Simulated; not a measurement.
Born–Oppenheimer molecular dynamics of Cl2H2OSn (6 atoms, charge 0, multiplicity 1). It starts at the highest image of a converged band. Of that band: Neighbouring images differ by up to 1.6 eV, so the band resolves the path poorly. A vibrational analysis at the climbing image gives one clearly imaginary mode, 1151i cm⁻¹: a first-order saddle point.

The calculation used RKS CAM-B3LYP-D4/def2-SVP.

| Item | Value |
| --- | --- |
| ensemble | NVE (velocity Verlet) |
| time step | 0.5 fs |
| steps asked | 126 |
| starting velocities drawn for | 300 K |
| seed | 7459 |

First frame:

```xyz
6
Properties=species:S:1:pos:R:3
Sn -0.344 -0.061 0.552
H 0.987 -0.019 1.704
Cl 2.232 0.149 0.340
O -1.104 1.491 -0.375
H -1.347 1.311 -1.294
Cl -0.931 -1.870 -0.830
```

(1) How far do the bonds stretch over the last three quarters of this one trajectory? (Pairs bonded in most of those frames.)

Answers

(1) 
```
   bond  mean (Å)  spread (Å)  shortest  longest
 Sn1–H2     1.785       0.102      1.62     1.99
Sn1–Cl3     2.344       0.097      2.22     2.50
 Sn1–O4     1.969       0.009      1.95     1.98
Sn1–Cl6     2.351       0.018      2.32     2.37
  O4–H5     0.968       0.014      0.94     0.99
```

Mean temperature of the second half: 1864 K. The conserved energy stayed within 0.22 meV per atom of its start (net change -0.1 meV per atom), so the integration is sound. The kinetic energy rose, since the run started high on the potential surface and went downhill. A run of 0.063 ps of so small a system gives no equilibrium averages. The orbitals stay closed-shell, which can raise the energy where a bond breaks towards radicals; this wasn't checked here.

The run took 6.4 min on 2 threads of Intel(R) Xeon(R) Platinum 8259CL CPU @ 2.50GHz (Skylake/Cascade Lake), with other jobs on the host, peak memory 0.25 GiB.
